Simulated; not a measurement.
Reactions of `[SiH3]O[SiH](Cl)Cl`.

Calculated with an electronic-structure code (gas phase, PBE0-D4/def2-TZVP geometries, no zero-point term in ΔE). CCSD(T)/CBS is the MP2 limit (def2-TZVPP, def2-QZVPP) plus CCSD(T) − MP2 in def2-TZVPP, frozen cores. This one scheme is used for every species. Double bonds are as drawn, so ΔE can hold a change between cis and trans. Functionals use def2-TZVPP. For As, Ge outer-core shells are correlated without core-valence functions, which leaves a few kJ/mol of doubt a bond. Scalar relativity is left out up to krypton. Each species was taken in one conformer, which may not be the lowest.

| reaction | B2PLYP (kJ/mol) | MP2/CBS(def2) (kJ/mol) | r2SCAN-D4 (kJ/mol) | PBE-D4 (kJ/mol) | CCSD(T)/CBS(def2) (kJ/mol) |
| --- | --- | --- | --- | --- | --- |
| `[SiH3]O[SiH](Cl)Cl` + `OCS` → `OCS[SiH3]` + `O[SiH](Cl)Cl` | 45 | 41 | 33 | 22 | 43 |
| `[SiH3]O[SiH](Cl)Cl` + `[AsH3]` → `[SiH3][AsH2]` + `O[SiH](Cl)Cl` | 76 | 74 | 68 | 53 | 74 |
| `[SiH3]O[SiH](Cl)Cl` + `[OH][GeH3]` → `Cl[SiH](Cl)[O][GeH3]` + `O[SiH3]` | -4 | -6 | -4 | -4 | -5 |
| `[SiH3]O[SiH](Cl)Cl` + `C[SiH](O)S` → `O[SiH]([SiH3])S` + `CO[SiH](Cl)Cl` | 214 | 228 | 208 | 184 | 215 |
| `[SiH3]O[SiH](Cl)Cl` + `B/C=N/C` → `B[SiH](Cl)O[SiH3]` + `C/N=C/Cl` | 177 | 187 | 172 | 160 | 180 |
| `[SiH3]O[SiH](Cl)Cl` + `C=CCN` → `C=CCN[SiH3]` + `O[SiH](Cl)Cl` | 53 | 51 | 49 | 41 | 53 |
| `[SiH3]O[SiH](Cl)Cl` + H–F → `F[SiH](Cl)O[SiH3]` + HCl | -56 | -42 | -52 | -42 | -48 |
| `[SiH3]O[SiH](Cl)Cl` + CH₃SH → `CS[SiH](Cl)Cl` + `O[SiH3]` | 68 | 57 | 60 | 46 | 63 |
| `[SiH3]O[SiH](Cl)Cl` + `S[SiH2]Cl` → `Cl[SiH2]S[SiH](Cl)Cl` + `O[SiH3]` | 73 | 58 | 64 | 49 | 65 |
| `[SiH3]O[SiH](Cl)Cl` + `COB(O)OC` → `CO[SiH](Cl)O[SiH3]` + `COB(O)Cl` | 27 | 26 | 27 | 28 | 27 |

Largest T1 diagnostic: 0.012, for `O[SiH]([SiH3])S`.

Wall times of runs on species here (2 to 14 atoms): PBE-D4/def2-TZVPP single point (27 runs), 0.2 to 11 s each on 2 to 4 threads, plus one NVIDIA H100 GPU for 2 of the runs; PBE0-D4/def2-TZVP vibrational analysis (23 runs), 1.2 s to 8.4 min each on 2 to 4 threads. They ran on various AMD EPYC, Arm Neoverse and Intel Xeon processors (where recorded). Some hosts and some GPUs were shared, and the program was a development build.
